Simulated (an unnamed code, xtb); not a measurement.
One start relaxed at several levels (xtb for GFN2-xTB, else the unnamed code in def2-TZVP; the unnamed code runs restricted): FH5O2Si2 (intended: SMILES O[Si](O)(F)[SiH3]), all coordinates scaled by 1.20.

```xyz
10

O      1.7115    -0.4685     1.6829
Si     0.3302    -0.9950     0.2480
O     -1.4049    -1.6334     1.1575
F      1.0809    -2.4912    -0.8882
Si    -0.1974     1.1206    -1.3134
H      1.1984     0.4167     2.2873
H     -1.7805    -0.6966     1.7850
H     -1.3771     0.6619    -2.5426
H      1.2911     1.6593    -2.0927
H     -0.8524     2.4262    -0.3237
```
Charge 0, spin multiplicity 1.

The start has about Cs symmetry, which a relaxation tends to keep; saddle points are then followed down their imaginary modes, and whether a run stops on one can hang on numerical noise. Bonds are judged by distance (1.2 times the sum of covalent radii, 1.32 for bridging hydrogen, 1.5 where pieces are held stiffly; atoms across a flat four-ring of two O, N, S or halogen bridges, and doubly bridged s-block atoms, are not joined).

```csv
level,first stationary point,lowering from it (kcal/mol),final structure,point group,F–Si bonds (Å),O–Si bonds (Å),Si–Si bonds (Å),lowest mode (cm⁻¹),"rough cost (core-s, shared machine)"
GFN2-xTB,"first-order saddle, 152i cm⁻¹",4.6,same bonds,C1,1.627,1.610 to 1.627,2.279,10i,-
PBE,"first-order saddle, 173i cm⁻¹",2.9,same bonds,C1,1.623,1.643 to 1.656,2.343,90,700
PBE0,"first-order saddle, 185i cm⁻¹",3.1,same bonds,C1,1.602,1.625 to 1.637,2.334,92,1000
```
